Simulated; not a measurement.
Geometry (Å), basis def2-QZVPPD:
```xyz
3

Mg     0.50445     0.11252     0.03964
F     -0.52264     1.13000    -1.07573
F     -0.14996    -1.28003     1.02289
```

Output of a run of the program:

```
WARN dft: RAYON_NUM_THREADS=1 ignored (pool sized by the plan → 1); use --threads N
Functional definition: HF
integrals: 0.11 GiB planned
266 factors; integrals over basis functions are off by at most 1.6e0 eV
468 factors; integrals over basis functions are off by at most 9.5e-1 eV
mean field: 0.42 GiB planned
mean field evaluation 1: about -10849.3795 eV, gradient 8.8e0 eV
mean field evaluation 2: about -10850.1875 eV, gradient 2.7e0 eV
mean field evaluation 4: about -10850.3836 eV, gradient 6.2e-1 eV
mean field evaluation 8: about -10850.3942 eV, gradient 2.1e-6 eV
mean field -10850.39416075 eV, -398.7446307462 hartree, gradient 2.1e-6 eV, S^2 0.750378; 0 other end points of the search recorded, 0 dependent functions left out
7 core orbitals not correlated
reference -10850.39416075 eV, -398.7446307462 hartree; 9, 8 occupied and 179, 180 virtual orbitals, 468 factors
second order -16.61090986 eV of doubles, -0.00000000 eV of singles
Total energy: -10867.00507060 eV, -399.3550704241 hartree
```

Problem. Write an input that produces this run.

Solution. Several could match; the one computed here: 
```yaml
crystal:
  periodic: [false, false, false]
  atoms:
    - {symbol: Mg, position_ang: [0.50444722, 0.11252104, 0.03963548]}
    - {symbol: F, position_ang: [-0.52263950, 1.12999855, -1.07573318]}
    - {symbol: F, position_ang: [-0.14995679, -1.28002660, 1.02288586]}
basis:
  gaussian:
    orbitals: def2-QZVPPD.json
    fitting: {mean_field: def2-universal-jkfit, correlation: def2-QZVPPD-RIFIT.json}
total_charge: -1
magnetization: {spin_polarized: true, initial_magnetization: 1}
correlation: {method: mp2, electrons: outside_noble_gas}
``` A basis named .json is the Basis Set Exchange file of that set.

Keys are those of the program.
